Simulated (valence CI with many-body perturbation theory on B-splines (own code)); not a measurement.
# Mt⁸⁶⁺: one-electron terms

Calculated by relativistic CI+MBPT: five valence electrons over a frozen Dirac-Fock core [Ar], radial functions for each j: 7 s, 7 p, 8 d, 6 f, 4 g, 1 h, with the one-electron correlation potential Σ1 (screened to all orders), the two-electron term Σ2, the three-electron term Σ3, Breit, model QED; selected single and double excitations, second order for the rest (own B-spline code, finite nucleus).

No measured spectrum was set against this ion. As an estimate, large intervals hold to a few tenths of a per cent, small ones and those within an open d or f shell to about a per cent. The list stops below the first excitations out of the core. Only levels of the ground parity were solved; by the run's estimate the other parity begins above the list, which can be wrong where configurations are misplaced.

These are the spectroscopic orbitals of the CI (the correlating ones are not listed), shaped by the core and the other valence electrons. h is the expectation value of the core's Dirac-Fock operator, without the valence repulsion; Σ1 is computed up to l = 3 at one energy for each symmetry, that of its lowest orbital but kept below the first core excitation, so for empty shells it is not the orbital's own correlation shift; Breit and QED include the response of the core.

| Orbital | h (hartree) | Σ1 (cm⁻¹) | Breit (cm⁻¹) | QED (cm⁻¹) | ⟨r⟩ (bohr) |
| --- | --- | --- | --- | --- | --- |
| 4s1/2 | -328.78 | -10617 | 81934 | 62410 | 0.2120 |
| 5s1/2 | -200.62 | -3935 | 38342 | 30342 | 0.3483 |
| 6s1/2 | -134.97 | -1949 | 20579 | 16815 | 0.5197 |
| 4p1/2 | -322.82 | -12635 | 129499 | 14412 | 0.2055 |
| 5p1/2 | -197.68 | -4659 | 62050 | 7067 | 0.3432 |
| 6p1/2 | -133.32 | -2327 | 32956 | 3935 | 0.5160 |
| 4p3/2 | -286.95 | -9690 | 53427 | 14484 | 0.2336 |
| 5p3/2 | -180.14 | -3884 | 26930 | 7402 | 0.3783 |
| 6p3/2 | -123.47 | -1997 | 18170 | 4228 | 0.5584 |
| 3d3/2 | -511.19 | -24915 | 135912 | -5393 | 0.1019 |
| 4d3/2 | -279.54 | -12648 | 52424 | -951 | 0.2166 |
| 5d3/2 | -176.53 | -5044 | 26058 | -301 | 0.3646 |
| 3d5/2 | -493.92 | -17309 | 73155 | 2328 | 0.1075 |
| 4d5/2 | -272.61 | -10840 | 28872 | 1808 | 0.2233 |
| 5d5/2 | -173.03 | -4191 | 14403 | 1050 | 0.3729 |
| 4f5/2 | -266.43 | -29533 | 10974 | -2036 | 0.1951 |
| 5f5/2 | -170.15 | -11354 | 4922 | -965 | 0.3467 |
| 4f7/2 | -263.71 | -19209 | 3132 | -457 | 0.1984 |
| 5f7/2 | -168.72 | -7495 | 1683 | -162 | 0.3506 |
| 5g7/2 | -167.07 |  | 1036 | -352 | 0.3101 |
| 5g9/2 | -166.32 |  | 123 | 61.4 | 0.3123 |

Among the shells of the start configuration 3d5, Σ1 is largest in size for 3d3/2, where it is 0.022 % of h.

Lowest root of each symmetry, sizes in configuration state functions:

```csv
J,Parity,Roots,Reference,Variational,Second order,Change by selected CI (cm⁻¹),Change by second order (cm⁻¹)
1/2,even,1,39,12858,6681,-29209,-6
3/2,even,2,67,22211,58060,-26524,-8
5/2,even,3,81,23360,66698,-27757,-15
7/2,even,2,72,23008,24600,-25463,-37
9/2,even,1,56,22575,21448,-26308,-24
11/2,even,1,35,20300,15954,-24546,-11
```

Timing: the run behind this took 72 s on one thread of Arm Neoverse V1. The host was shared with other jobs.
